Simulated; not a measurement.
Values are calculated unless marked as measured or tabulated.
Nd4+, 56 electrons, occupied as [Xe] 4f2.

Code: a radial shooting solver on a logarithmic mesh with Libxc functionals. Model: scalar-relativistic Kohn-Sham, PBE, spin-unpolarised, spherical densities, point nucleus.

Energy parts (eV):
part                      energy
total                 -261802.81
kinetic                278671.81
electron-nucleus      -633046.11
Hartree                 98567.64
exchange-correlation    -5996.15

Orbitals (lengths in bohr, moments of r in powers of bohr; <r^-3> diverges for s and p1/2):
| orbital | occ. | eigenvalue (eV) | <r> | <r^-3> | <r^4> | <1/r> |
|---|---|---|---|---|---|---|
| 1s | 2 | -43454.24 | 0.02363 | - | 1.526e-06 | 66.06 |
| 2s | 2 | -7072.060 | 0.1010 | - | 0.0002488 | 15.26 |
| 2p | 6 | -6326.960 | 0.08881 | 9015 | 0.0001833 | 14.38 |
| 3s | 2 | -1576.767 | 0.2663 | - | 0.009925 | 5.562 |
| 3p | 6 | -1341.841 | 0.2645 | 1835 | 0.01037 | 5.255 |
| 3d | 10 | -1015.976 | 0.2418 | 250.3 | 0.008485 | 4.986 |
| 4s | 2 | -355.0328 | 0.6048 | - | 0.2466 | 2.337 |
| 4p | 6 | -277.6942 | 0.6392 | 404.7 | 0.3209 | 2.157 |
| 4d | 10 | -167.6437 | 0.6975 | 46.09 | 0.5114 | 1.897 |
| 4f | 2 | -49.7641 | 0.9003 | 6.123 | 2.287 | 1.410 |
| 5s | 2 | -83.0358 | 1.398 | - | 6.850 | 0.9498 |
| 5p | 6 | -62.5650 | 1.578 | 66.76 | 11.44 | 0.8298 |

The highest occupied level is 4f at -49.764 eV. Summed over all electrons, <r^2> = 33.84 bohr^2, which gives a Langevin (diamagnetic) susceptibility term of -26.8 x 10^-6 cm^3/mol. The density falls to 0.001 e/bohr^3 at r = 3.23 bohr.

Timing: the run behind this needed 0.18 s of wall time on one thread (processor not recorded).
